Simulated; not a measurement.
Geometry optimisation, DFT LDA, scalar-relativistic, plane waves, PAW.

Input:

```yaml
crystal:
  lattice:
    - [11.518769, 0.0, 0.0]
    - [3.83959, 6.650365, 0.0]
    - [0.0, 0.0, 17.868765]
  atoms:
    - { symbol: H, position: [0.11111112, 0.16666666, 0.05596358] }
    - { symbol: H, position: [0.44444446, 0.16666666, 0.05596358] }
    - { symbol: H, position: [0.77777781, 0.16666666, 0.05596358] }
    - { symbol: H, position: [0.11111112, 0.66666663, 0.05596358] }
    - { symbol: H, position: [0.44444446, 0.66666663, 0.05596358] }
    - { symbol: H, position: [0.77777781, 0.66666663, 0.05596358] }
    - { symbol: Si, position: [0.11111112, 0.16666666, 0.13990894] }
    - { symbol: Si, position: [0.44444446, 0.16666666, 0.13990894] }
    - { symbol: Si, position: [0.77777781, 0.16666666, 0.13990894] }
    - { symbol: Si, position: [0.11111112, 0.66666663, 0.13990894] }
    - { symbol: Si, position: [0.44444446, 0.66666663, 0.13990894] }
    - { symbol: Si, position: [0.77777781, 0.66666663, 0.13990894] }
    - { symbol: Si, position: [-0.11111111, 0.33333332, 0.18377056] }
    - { symbol: Si, position: [0.22222223, 0.33333332, 0.18377056] }
    - { symbol: Si, position: [0.55555558, 0.33333332, 0.18377056] }
    - { symbol: Si, position: [-0.11111111, 0.83333329, 0.18377056] }
    - { symbol: Si, position: [0.22222223, 0.83333329, 0.18377056] }
    - { symbol: Si, position: [0.55555558, 0.83333329, 0.18377056] }
    - { symbol: Si, position: [-0.11111111, 0.33333332, 0.31535542] }
    - { symbol: Si, position: [0.22222223, 0.33333332, 0.31535542] }
    - { symbol: Si, position: [0.55555558, 0.33333332, 0.31535542] }
    - { symbol: Si, position: [-0.11111111, 0.83333329, 0.31535542] }
    - { symbol: Si, position: [0.22222223, 0.83333329, 0.31535542] }
    - { symbol: Si, position: [0.55555558, 0.83333329, 0.31535542] }
    - { symbol: Si, position: [0.0, 0.0, 0.35921704] }
    - { symbol: Si, position: [0.33333335, 0.0, 0.35921704] }
    - { symbol: Si, position: [0.66666669, 0.0, 0.35921704] }
    - { symbol: Si, position: [0.0, 0.49999997, 0.35921704] }
    - { symbol: Si, position: [0.33333335, 0.49999997, 0.35921704] }
    - { symbol: Si, position: [0.66666669, 0.49999997, 0.35921704] }
    - { symbol: H, position: [0.66666669, 0.0, 0.44036423] }
    - { symbol: H, position: [0.0, 0.49999997, 0.44036423] }
    - { symbol: H, position: [0.33333335, 0.49999997, 0.44036423] }
    - { symbol: H, position: [0.66666669, 0.49999997, 0.44036423] }
    - { symbol: Si, position: [0.83333337, 0.49999997, 0.4414835] }
    - { symbol: F, position: [1.00000004, 0.66666663, 0.42301552] }
    - { symbol: F, position: [0.71400554, 0.47722177, 0.48174818] }
    - { symbol: F, position: [0.96785968, 0.32103634, 0.48174818] }
    - { symbol: F, position: [0.83333337, 0.49999997, 0.5399794] }
basis:
  ecutwfc: 420.0
kpoints:
  mp_grid: { grid: [1, 2, 1] }
hamiltonian:
  xc: lda
  pseudopotentials: { kind: paw, paw: { folder: soft_1 } }
scf:
  occupations: { method: gaussian, width: 0.02 }
  lower_state_search: "off"
relax:
  f_tol: 0.03
  max_steps: 60
  adjacent_minimum: "off"
  constraints: [{ sites: [0, 1, 2, 3, 4, 5, 6, 7, 8, 9, 10, 11] }]
output:
  write_density: true
  write_potential: true
  elf: true
  volumetric_format: npy
```

Command:

```bash
$ dft run input.yaml --threads 2 --pin off --max-ram 5120MiB --backend cpu --events-out ev --progress --plain --runs-dir out
```

Task: Where does it end, and by what steps?

Result: The forces met the threshold. The force dipped under the threshold on the way, but the program's further checks kept it going. Limits of this set-up: coarse k mesh, thin slab, slab without dipole correction, no dispersion correction for a molecule that may bind weakly, PAW files made for another functional. After 41 steps the energy has fallen by 14.654 eV; F37 moved furthest, 3.58 Å. The start is strongly strained (largest force component 9 eV/Å), so its close contacts needn't be bonds. Parted: Si19–Si35 (2.51 → 4.26 Å), Si28–H32 (1.45 → 3.88 Å), Si28–Si35 (2.42 → 4.08 Å), Si30–Si35 (2.42 → 4.58 Å), H34–F37 (0.88 → 4.30 Å). Joined: H32–Si35 (1.92 → 1.47 Å).

```tsv
step	energy less start (eV)	largest force component (eV/Å)	accepted
0	0.0000	9.094	yes
2	-7.8716	3.441	yes
4	-9.9141	1.639	yes
6	-11.0728	1.275	yes
8	-12.0428	1.160	yes
10	-12.9050	1.407	yes
12	-13.7879	0.572	yes
14	-14.2850	0.410	yes
16	-14.4972	0.363	yes
18	-14.5661	0.351	yes
20	-14.5909	0.079	yes
22	-14.5994	0.122	yes
24	-14.6069	0.110	yes
26	-14.6145	0.157	yes
28	-14.6222	0.224	yes
30	-14.6308	0.282	yes
32	-14.6409	0.198	yes
34	-14.6489	0.124	yes
36	-14.6527	0.051	yes
38	-14.6378	0.233	no
40	-14.6540	0.013	yes
41	-14.6541	0.015	yes
```

```xyz
39
Lattice="11.5188 0.0000 0.0000 3.8396 6.6504 0.0000 0.0000 0.0000 17.8688" Properties=species:S:1:pos:R:3
H 1.920 1.108 1.000
H 5.759 1.108 1.000
H 9.599 1.108 1.000
H 3.840 4.434 1.000
H 7.679 4.434 1.000
H 11.519 4.434 1.000
Si 1.920 1.108 2.500
Si 5.759 1.108 2.500
Si 9.599 1.108 2.500
Si 3.840 4.434 2.500
Si 7.679 4.434 2.500
Si 11.519 4.434 2.500
Si 0.004 2.220 3.175
Si 3.838 2.216 3.263
Si 7.677 2.220 3.245
Si 1.927 5.532 3.213
Si 5.743 5.555 3.271
Si 9.599 5.543 3.264
Si 0.005 2.234 5.492
Si 3.897 2.048 5.598
Si 7.702 2.210 5.575
Si 1.933 5.474 5.563
Si 5.967 5.527 5.651
Si 9.582 5.579 5.599
Si 0.108 -0.056 5.808
Si 3.926 -0.036 6.716
Si 7.707 -0.009 6.299
Si 1.985 3.224 6.240
Si 5.756 3.285 6.310
Si 9.618 3.340 6.291
H 7.747 -0.018 7.802
H -0.025 2.776 9.531
H 5.793 3.275 7.814
H 9.681 3.264 7.794
Si 12.105 1.446 9.635
F 13.361 3.198 7.868
F 11.356 0.592 10.721
F 11.935 0.627 8.279
F 13.623 1.453 10.009
```

Whether the end is a true minimum wasn't checked by a vibrational analysis.

The run took 5.4 min on 2 threads of Arm Neoverse V2, on a shared host, peak memory 1.7 GiB.
